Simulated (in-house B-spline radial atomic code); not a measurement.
# Ionising Bk XLVII (Bk46+) with different functionals

Computed with an all-electron radial atomic-structure program (B-spline basis): scalar-relativistic (spin-free X2C) Hamiltonian, Fermi nucleus of rms radius 5.81532 fm, spin-polarised at highest spin, spherical fractional occupations for the functionals. The ionisation energy is the difference of two self-consistent energies, [Kr] 4d10 4f5 → [Kr] 4d10 4f4, without Breit or QED terms; ε is the level of the shell that loses the electron (its least bound occupied spin orbital). There is no spin-orbit coupling in this Hamiltonian.

Hybrids are left out here: with spherical fractional occupations of an open shell their exact exchange keeps a self-interaction that integer-occupation calculations don't have.

```
           method      rung  ΔSCF (eV)  -ε(4f) (eV)
         LDA PW92       LDA     2354.6       2315.2
LDA exchange-only       LDA          ?            ?
             OLYP       GGA          ?            ?
             RPBE       GGA     2354.5       2315.1
             SCAN  meta-GGA     2355.8       2316.7
```

**Question.** What does LDA exchange-only give?

**Answer.** ΔSCF 2351.7 eV, and -ε(4f) = 2312.3 eV.

**Question.** What does OLYP give?

**Answer.** ΔSCF 2359.1 eV, and -ε(4f) = 2319.7 eV.

**Question.** How do they compare with the NIST value?

**Answer.** NIST lists 2320 eV ± 120 (tabulated theory, ground level to ground level). Errors run from +31.7 to +39.1 eV; all lie within about twice that uncertainty, so the table can't rank the methods.

Timing: 5 timed runs behind this took 0.16 to 0.33 s of wall time each (median 0.18 s), on one thread (processor not recorded).
